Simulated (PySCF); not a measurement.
**Spin-rotation constants: SMILES [SiH3]/C(C=C)=P/C(F)=C(F)F, C5H6F3PSi**

Geometry:
```csv
atom,x (Å),y (Å),z (Å)
C1,-1.637,-1.725,0.225
C2,-0.533,-0.977,0.245
C3,-0.528,0.456,0.153
Si4,-2.112,1.414,-0.277
P5,0.837,1.435,0.385
C6,2.132,0.210,0.890
F7,1.944,-0.497,2.023
C8,3.298,0.127,0.259
F9,3.531,0.811,-0.857
F10,4.338,-0.631,0.573
H11,-2.620,-1.290,0.150
H12,-1.588,-2.798,0.297
H13,0.424,-1.478,0.334
H14,-3.079,1.273,0.816
H15,-1.740,2.817,-0.448
H16,-2.675,0.863,-1.512
```

Computed with PySCF 2.14.0, GIAO B3LYP/pcSseg-1 magnetisability, rotational g tensor and spin-rotation constants, non-relativistic, gas phase. Geometry: GFN2-xTB.

Q: Give the nuclear spin-rotation constants along the inertial axes (H = +C I·J) beside the isotropic shieldings.

A: Rotational constants 1.7473, 0.5128, 0.4486 GHz. A star marks the isotopologue with that one atom substituted, in its own axes.
| atom | isotope | Caa (kHz) | Cbb (kHz) | Ccc (kHz) | mean (kHz) | σ (ppm) |
| --- | --- | --- | --- | --- | --- | --- |
| P5 | 31P | 5.134 | 1.246 | 0.737 | 2.372 | 13.6 |
| F7 | 19F | 1.088 | 0.459 | 0.255 | 0.601 | 350.0 |
| F9 | 19F | 1.836 | 0.505 | 0.569 | 0.970 | 278.7 |
| F10 | 19F | 2.032 | 0.670 | 0.548 | 1.083 | 256.1 |
| H11 | 1H | 0.124 | -0.042 | -0.054 | 0.009 | 26.3 |
| H12 | 1H | -0.190 | 0.036 | -0.041 | -0.065 | 26.2 |
| H13 | 1H | 0.139 | -0.030 | -0.049 | 0.020 | 24.0 |
| H14 | 1H | -0.070 | -0.034 | -0.015 | -0.040 | 27.3 |
| H15 | 1H | -0.153 | 0.019 | -0.042 | -0.059 | 27.5 |
| H16 | 1H | -0.113 | -0.048 | 0.007 | -0.051 | 27.5 |
| C1 | 13C* | 0.635 | 0.200 | 0.083 | 0.306 | 55.1 |
| C2 | 13C* | 0.784 | 0.214 | 0.083 | 0.360 | 31.9 |
| C3 | 13C* | 1.025 | 0.299 | 0.075 | 0.466 | -30.0 |
| Si4 | 29Si* | -0.940 | -0.282 | -0.258 | -0.493 | 413.0 |
| C6 | 13C* | 0.648 | 0.182 | 0.129 | 0.320 | 39.3 |
| C8 | 13C* | 0.653 | 0.223 | 0.149 | 0.342 | 9.6 |

For the geometry as given, no vibrational averaging.

Timing: the PySCF run behind this (16 atoms in its input) took 44 s of wall time on one thread of Arm Neoverse V2, with a peak memory of 0.97 GiB. The host was shared with other jobs, which can slow a run.
